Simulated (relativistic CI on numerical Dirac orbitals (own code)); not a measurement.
## One change at a time: No⁶⁵⁺

Base calculation: Dirac-Coulomb-Breit CI, orbitals from a KLI potential per configuration, model QED, unscaled Slater integrals.

CI space (outside the closed core [Ar] 3d10): 4s2 4p6 4d, 4s2 4p6 4f, 4s2 4p5 4d2, 4s2 4p5 4d 4f, 4s 4p6 4d2, 4s 4p6 4d 4f, 4s2 4p6 5s, 4s2 4p6 5p, 4s2 4p6 5d, 4s2 4p5 4d 5s, 4p6 4d2 4f, 4s2 4p6 5f, 4s 4p6 4f 5s, 4s2 4p5 4d 5p, 4s2 4p6 5g, 4s2 4p5 4d 5d, 4s 4p6 4d 5s, 4p6 4d3, 4p5 4d4, 4p5 4d3 4f, 4p6 4d 4f2, 4p6 4f3, 4p5 4d2 4f2, 4p5 4d 4f3, 4p6 4f2 5s, 4s 4p6 4f2, 4s 4p5 4f3, 4s 4p6 4f 5p, 4s 4p5 4f2 5p, 4p6 4f2 5p. Double excitations out of closed p, d and f shells are left out; levels of such configurations are missing from the list, as are those of other unlisted configurations, and high levels can miss mixing partners. These lack a partner that the ground configuration has and come out too high: 4s2 4p5 4d 5s, 4s2 4p5 4d 5p, 4s2 4p5 4d 5d, 4s2 4p6 5d, 4s2 4p6 5f.

The lowest level and the first level of each name with at least 55 % of one term (blank where a level has no safe partner in the second run):

```csv
Level,Base (eV),Shift (eV)
4s2 4p6 4d 2D_3/2,0.000,0.000
4s2 4p6 4d 2D_5/2,102.723,-0.212
4s2 4p5 4d2 4D°_1/2,263.089,+1.097
4s2 4p5 4d2 4G°_9/2,361.962,+0.899
4s2 4p5 4d2 2H°_11/2,369.224,+0.899
4s2 4p5 4d2 2G°_9/2,382.054,+0.898
4s2 4p5 4d2 2P°_1/2,411.030,+0.905
4s2 4p6 4f 2F°_5/2,438.784,+0.366
4s2 4p6 4f 2F°_7/2,443.826,+0.051
4s2 4p5 4d2 4G°_11/2,464.033,+0.696
4s2 4p5 4d 4f 4G_5/2,659.246,+1.153
4s2 4p5 4d 4f 4D_1/2,675.426,+1.154
```

At this charge energies of transitions that change n are usually good to better than 1 %, and those within a shell (Δn = 0) to a few per cent.

Problem. One thing was changed in a second run, which moved the levels as shown. Which?
A. QED terms removed
B. Breit term removed
C. configuration mixing switched off

Solution. A. QED terms removed. QED shifts follow the density of s (and p1/2) electrons at the nucleus, so configurations move by their count of such electrons; where none moves, the smaller shifts of p3/2 electrons and of j = l + 1/2 against j = l − 1/2 set the pattern.

LS names give the leading component of a level, which can be under half, so a name can repeat, a term be missing and a line seem to break the LS rules.

Timing: of two timed runs behind this, the shorter took 11 s of wall time and the longer 12 s, on one thread of Arm Neoverse V2. The hosts were shared, so the times are rough.
